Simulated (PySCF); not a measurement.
Species: C2H3F3O2S.
Geometry (PBE0-D3(BJ)/def2-SVP, Å), atoms numbered from 1 in this order:
```xyz
11
C2H3F3O2S angstrom
C     -1.2503   -0.2706   -0.7003
S     -0.1534   -0.4571    0.6849
O     -0.7322    0.2051    1.8405
O      0.3389   -1.8225    0.7274
C      1.2999    0.5913    0.1607
F      2.1601    0.6501    1.1533
F      0.8865    1.8124   -0.1476
F      1.8763    0.0527   -0.9014
H     -1.5209    0.7870   -0.8043
H     -2.1322   -0.8706   -0.4363
H     -0.7668   -0.6704   -1.6000
```

Method used: core-valence-separated Tamm–Dancoff BHandHLYP/aug-pcX-1 (pcseg-1 on H, def2-SVPD on S) in PySCF, non-relativistic, gas phase, PBE0-D3(BJ)/def2-SVP geometry. BHandHLYP without relativity tends to put these K edges a few eV too low, so spacings mean more than positions.

Task: Give energies, oscillator strengths and core holes at the O K edge.

Result: 
```tsv
E (eV)	f	core hole on	main final orbital
532.12	0.0745	O3/O4	spread (2 roots, f summed)
533.00	0.0587	O3/O4	LUMO+9 (2 roots, f summed)
533.65	0.0473	O3/O4	spread (2 roots, f summed)
534.47	0.0136	O3/O4	LUMO (2 roots, f summed)
534.84	0.0071	O3/O4	LUMO+1 (2 roots, f summed)
```

The first line with a tenth or more of the strongest one's intensity is at 532.12 eV (f = 0.074, sum of 2), with the hole on O3/O4 (sulfonyl oxygen). It is also the strongest listed.

Task: Give energies, oscillator strengths and core holes at the C K edge.

Result: 
```tsv
E (eV)	f	core hole on	main final orbital
286.08	0.0569	C1	spread
286.85	0.0020	C1	LUMO (87 %)
287.17	0.0205	C1	LUMO+4 (49 %)
287.46	0.0358	C1	LUMO+3 (45 %)
288.14	0.0207	C1	LUMO+2 (52 %)
288.93	0.0024	C1	spread
288.97	0.0018	C1	spread
289.19	0.0067	C1	spread
289.55	0.0018	C1	LUMO+6 (30 %)
289.80	0.0010	C1	LUMO+5 (33 %)
290.02	0.0008	C1	LUMO+7 (33 %)
```

The first line with a tenth or more of the strongest one's intensity is at 286.08 eV (f = 0.057), with the hole on C1 (S-methyl carbon). It is also the strongest listed.

Task: Give energies, oscillator strengths and core holes at the F K edge.

Result: 
```csv
E (eV),f,core hole on,main final orbital
687.08,0.0317,F6,spread
687.30,0.0353,F7,spread
687.33,0.0343,F8,spread
688.54,0.0143,F7/F8,"LUMO (2 roots, f summed)"
688.77,0.0054,F6,spread
688.87,0.0068,F8,LUMO+1 (33 %)
688.96,0.0067,F7,spread
689.34,0.0096,F6,LUMO+6 (43 %)
689.49,0.0065,F6/F7/F8,"spread (3 roots, f summed)"
689.58,0.0158,F7/F8,"spread (2 roots, f summed)"
689.62,0.0057,F6,spread
```

The first line with a tenth or more of the strongest one's intensity is at 687.08 eV (f = 0.032), with the hole on F6 (fluorine of a CF3 group). The strongest listed is at 687.30 eV (f = 0.035; F7).

Roots within 0.03 eV whose holes lie on the same, on equivalent or on shared atoms are summed into one line, and the highest roots are left out, as the search may have cut off their partners. Final orbitals are the ground state's empty Kohn–Sham orbitals.

Only the lowest roots of each edge were sought.

Run time: the PySCF run behind this (11 atoms in its input) took 90 s of wall time on one thread (processor not recorded).
